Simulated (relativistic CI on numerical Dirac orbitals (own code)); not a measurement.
U³⁺: 5f valence photoemission

Computed with this model: Dirac-Coulomb-Breit CI, orbitals from a KLI potential per configuration, a model potential for QED, valence Slater integrals scaled by 0.9, multiplet model of photoemission in the sudden approximation; configurations [Rn] 5f3 → [Rn] 5f2; 300 K; Lorentzian 0.2 eV and Gaussian 0.3 eV FWHM. Energies are those of the free ion, without screening or charge transfer. The energies are binding energies and can lie tens of eV above those of solids. S is read from ⟨S²⟩ = S(S + 1).

free ion: ground-state S = 1.41, centroid 31.19 eV. Peaks (eV, height): 31.0 (100), 31.7 (40).

Strongest unbroadened transitions for free ion:

| Energy (eV) | Relative strength |
| --- | --- |
| 30.99 | 100.0 |
| 31.68 | 28.5 |
| 31.70 | 7.9 |
| 32.17 | 0.5 |
| 32.19 | 1.9 |
| 32.34 | 0.2 |
| 33.03 | 0.1 |
| 34.00 | 0.0 |
